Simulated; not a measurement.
Values are calculated unless marked as measured or tabulated.
Species: neutral oganesson. Configuration: [Rn] 5f14 6d10 7s2 7p5.75 6f0.25 (fractional occupations, a model configuration). Level of theory: scalar-relativistic Kohn-Sham, LDA (Slater exchange, Perdew-Wang correlation), spin-polarised, spherical densities, point nucleus; open shells are filled with parallel spins first (spin-orbit coupling, left out, can overturn this in heavy ions) (a radial shooting solver on a logarithmic mesh with Libxc functionals).

Local quantities along the radius. ELF = 1/(1 + alpha^2) is the electron localisation function; alpha = (tau - tau_W)/tau_unif compares the Pauli kinetic energy density with that of the uniform gas (summed over spins); -r V(r) is the screened charge that the Kohn-Sham potential of spin up presents (atomic units). tau is taken from the large components.

r (bohr),ELF,alpha,-r V(r)
0.000631,1.000,0.01014,117.4
0.0009413,1.000,0.01518,117.0
0.001393,0.999,0.02406,116.6
0.002078,0.998,0.04239,115.9
0.003076,0.993,0.08421,114.9
0.004588,0.961,0.2015,113.5
0.006791,0.769,0.5486,111.6
0.01013,0.378,1.282,108.9
0.01499,0.409,1.202,105.3
0.02237,0.720,0.6234,100.5
0.0331,0.692,0.6670,94.31
0.04938,0.351,1.361,86.34
0.07308,0.620,0.7829,76.80
0.109,0.544,0.9151,65.52
0.1613,0.457,1.091,53.44
0.2407,0.656,0.7244,41.01
0.3562,0.330,1.425,29.80
0.5314,0.629,0.7673,19.64
0.7865,0.438,1.132,11.98
1.173,0.552,0.9001,6.714
1.736,0.452,1.101,3.564
2.59,0.609,0.8014,1.876
3.834,0.516,0.9679,1.099
5.719,0.069,3.667,0.6409
8.464,0.000,52.04,0.3321
18.69,0.000,154.6,0.2796
27.88,0.002,25.39,0.4387
41.26,0.007,12.19,0.5515
61.55,0.000,63.79,0.2511

On this mesh the ELF has minima near r = 0.012, 0.049, 0.13, 0.36, 0.79, 1.7 bohr, which separate the shells, and maxima near 0.027 (0.76), 0.089 (0.69), 0.20 (0.67), 0.53 (0.63), 1.2 (0.55), 3.2 (0.63).

The calculation behind this took 0.96 s (wall time) on one thread (processor not recorded).
